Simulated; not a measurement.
Results of a calculation; reference values are marked as such.
Species: Cm IV. Configuration: [Rn] 5f7.

Code: a radial shooting solver on a logarithmic mesh with Libxc functionals. Model: Dirac Kohn-Sham, PBE, spin-unpolarised, spherical densities, finite nucleus; open shells fill j = l - 1/2 first; Fermi nuclear charge, rms radius 5.8153 fm.

Energy parts (eV):
total: -852752.63
kinetic: 1068284.32
electron-nucleus: -2220616.78
Hartree: 313662.21
exchange-correlation: -14082.37

Orbitals (lengths in bohr, moments of r in powers of bohr):
| orbital | occ. | eigenvalue (eV) | <1/r> | <r> | small-component weight |
|---|---|---|---|---|---|
| 1s1/2 | 2 | -128385.1 | 132.4 | 0.01281 | 1.41e-01 |
| 2s1/2 | 2 | -24395.66 | 33.81 | 0.05290 | 3.34e-02 |
| 2p1/2 | 2 | -23590.06 | 33.83 | 0.04254 | 3.37e-02 |
| 2p3/2 | 4 | -18851.02 | 23.94 | 0.05333 | 2.79e-02 |
| 3s1/2 | 2 | -6262.244 | 12.25 | 0.1380 | 1.16e-02 |
| 3p1/2 | 2 | -5888.021 | 12.17 | 0.1292 | 1.15e-02 |
| 3p3/2 | 4 | -4783.937 | 9.547 | 0.1486 | 9.85e-03 |
| 3d3/2 | 4 | -4188.722 | 9.451 | 0.1278 | 9.74e-03 |
| 3d5/2 | 6 | -3970.238 | 8.946 | 0.1334 | 9.33e-03 |
| 4s1/2 | 2 | -1654.704 | 5.255 | 0.2987 | 4.26e-03 |
| 4p1/2 | 2 | -1482.423 | 5.149 | 0.2961 | 4.17e-03 |
| 4p3/2 | 4 | -1188.406 | 4.251 | 0.3337 | 3.52e-03 |
| 4d3/2 | 4 | -913.8832 | 4.075 | 0.3287 | 3.30e-03 |
| 4d5/2 | 6 | -860.5985 | 3.898 | 0.3397 | 3.15e-03 |
| 4f5/2 | 6 | -499.1583 | 3.647 | 0.3250 | 2.81e-03 |
| 4f7/2 | 8 | -484.7726 | 3.580 | 0.3303 | 2.75e-03 |
| 5s1/2 | 2 | -394.7576 | 2.363 | 0.6143 | 1.43e-03 |
| 5p1/2 | 2 | -325.4548 | 2.252 | 0.6354 | 1.33e-03 |
| 5p3/2 | 4 | -252.3197 | 1.914 | 0.7151 | 1.10e-03 |
| 5d3/2 | 4 | -150.3758 | 1.694 | 0.7901 | 8.92e-04 |
| 5d5/2 | 6 | -139.4579 | 1.625 | 0.8178 | 8.40e-04 |
| 5f5/2 | 6 | -30.9293 | 1.114 | 1.191 | 4.25e-04 |
| 5f7/2 | 1 | -29.5172 | 1.084 | 1.224 | 4.05e-04 |
| 6s1/2 | 2 | -79.2792 | 0.9963 | 1.346 | 3.52e-04 |
| 6p1/2 | 2 | -58.6552 | 0.8884 | 1.490 | 2.85e-04 |
| 6p3/2 | 4 | -46.5282 | 0.7493 | 1.720 | 2.13e-04 |
| 6d3/2 | 0 | -23.5913 | 0.5341 | 2.363 | 1.08e-04 |
| 6d5/2 | 0 | -22.6087 | 0.5119 | 2.455 | 1.00e-04 |
| 7s1/2 | 0 | -23.1655 | 0.4107 | 3.097 | 7.17e-05 |

The highest occupied level is 5f7/2 at -29.517 eV. The electron density at the nucleus is 8.671e+06 e/bohr^3.

The run behind this took 0.2 s of wall time on one thread (processor not recorded).
